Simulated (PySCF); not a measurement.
C₅H₁₃NOSi.
Geometry (PBE0/6-31G*, Å), atoms numbered from 1 in this order:
```
atom  x, y, z in Å
C1     3.5842    0.9354    0.1876
C2     2.3716    0.0025    0.1853
Si3    0.7305    0.8881   -0.0253
C4    -0.6479   -0.4545    0.1505
O5    -0.2565   -1.5983    0.3757
N6    -1.9732   -0.1481    0.0312
C7    -2.9622   -1.1922    0.1757
C8    -2.4671    1.1816   -0.2134
H9     3.5310    1.6642    1.0046
H10    4.5176    0.3740    0.3100
H11    3.6632    1.4992   -0.7492
H12    2.4530   -0.7416   -0.6168
H13    2.3158   -0.5768    1.1148
H14    0.6401    1.5618   -1.3576
H15    0.5511    1.9549    1.0075
H16   -3.6296   -0.9798    1.0209
H17   -2.4347   -2.1304    0.3534
H18   -3.5696   -1.2774   -0.7343
H19   -3.0674    1.2122   -1.1324
H20   -3.0954    1.5279    0.6184
H21   -1.6382    1.8848   -0.3281
```

Method: PBE0/6-31G* geometry optimisation, gas phase (PySCF 2.14.0).

Masses are those of the commonest isotopes; rigid-rotor values at the optimised geometry. The values belong to one conformer with, in the numbering `[CH3:1][CH2:2][SiH2:3][C:4](=[O:5])[N:6]([CH3:7])[CH3:8]`, C1–C2–Si3–C4 -175°, C2–Si3–C4–O5 1°, Si3–C4–N6–C7 180°.

Problem. What are A, B and C (MHz)?

Solution. Ia = 130.04, Ib = 615.68, Ic = 727.13 u·Å²; 505379 MHz·u·Å²/I gives A = 3886, B = 820.8, C = 695.0 MHz.

Problem. Classify the top.

Solution. A near-prolate asymmetric top. Ray's parameter κ = (2B − A − C)/(A − C) = -0.921; −1 is the prolate and +1 the oblate limit.

Problem. Is it planar, by Δ = Ic − Ia − Ib?

Solution. Not planar: Δ = Ic − Ia − Ib = -18.59 u·Å². For a rigid frame Δ = −2 Σ m c², so Σ m c² = 9.30 u·Å² lies off the ab plane: 9.22 from hydrogen and 0.07 from heavier atoms. The atom farthest from that plane is 1.21 Å away.

Problem. List the rotational levels J(Ka,Kc) to J = 2 (MHz).

Solution. Above 0(0,0):
J = 1: 1(0,1) 1516, 1(1,1) 4581, 1(1,0) 4707
J = 2: 2(0,2) 4544, 2(1,2) 7487, 2(1,1) 7865, 2(2,1) 17061, 2(2,0) 17065

Problem. Which types of transition are allowed, and where do some lines up to J = 4 fall?

Solution. The dipole components are |μa| = 1.31 D, |μb| = 2.30 D, |μc| = 0.01 D. Intensities carry the squares of the components, which stand as 0.33 : 1.00 : 0.00 (a : b : c). Some of the stronger lines:

```
type  branch         J(Ka,Kc)    MHz  lower level (cm⁻¹)
   a       Q  2(1,1) ← 2(1,2)    377               0.250
   a       Q  3(1,2) ← 3(1,3)    755               0.395
   a       Q  4(1,3) ← 4(1,4)   1258               0.589
   b       R  3(0,3) ← 2(1,2)   1589               0.250
   a       R  2(0,2) ← 1(0,1)   3028               0.051
   b       Q  1(1,0) ← 1(0,1)   3191               0.051
   b       R  4(0,4) ← 3(1,3)   3258               0.395
   b       Q  2(1,1) ← 2(0,2)   3321               0.152
   a       R  3(1,3) ← 2(1,2)   4357               0.250
   a       R  3(0,3) ← 2(0,2)   4532               0.152
   a       R  3(2,2) ← 2(2,1)   4548               0.569
   a       R  4(1,4) ← 3(1,3)   5804               0.395
   a       R  4(2,3) ← 3(2,2)   6061               0.721
   a       R  4(3,1) ← 3(3,0)   6071               1.243
   a       R  4(2,2) ← 3(2,1)   6098               0.721
   b       Q  3(2,1) ← 3(1,2)   9029               0.420
   b       Q  2(2,0) ← 2(1,1)   9200               0.262
   b       Q  4(2,3) ← 4(1,4)  10021               0.589
   b       R  3(2,1) ← 2(1,2)  14140               0.250
   b       Q  3(3,0) ← 3(2,1)  15625               0.721
   b       Q  3(3,1) ← 3(2,2)  15644               0.721
   b       Q  4(3,2) ← 4(2,3)  15654               0.923
   b       R  4(2,2) ← 3(1,3)  15882               0.395
   b       R  3(3,0) ← 2(2,1)  20192               0.569
   b       R  4(3,1) ← 3(2,2)  21715               0.721
   b       Q  4(4,0) ← 4(3,1)  21891               1.445
   b       R  4(4,1) ← 3(3,0)  27962               1.243
   b       R  4(4,0) ← 3(3,1)  27962               1.243
```

No PBE0/6-31G* frequencies stand behind this structure, so it isn't proved a minimum. These are rigid-rotor constants of the computed structure; measured ground-state constants (B0) also hold zero-point vibration. A rigid rotor knows nothing of internal rotation, which can split or shift real lines. Quadrupole hyperfine structure (14N) is left out.

Hardware: an Intel Xeon Platinum 8488C with one thread (shared host). Cost: 41 s wall, 0.65 GiB resident at most. This is the geometry optimisation.
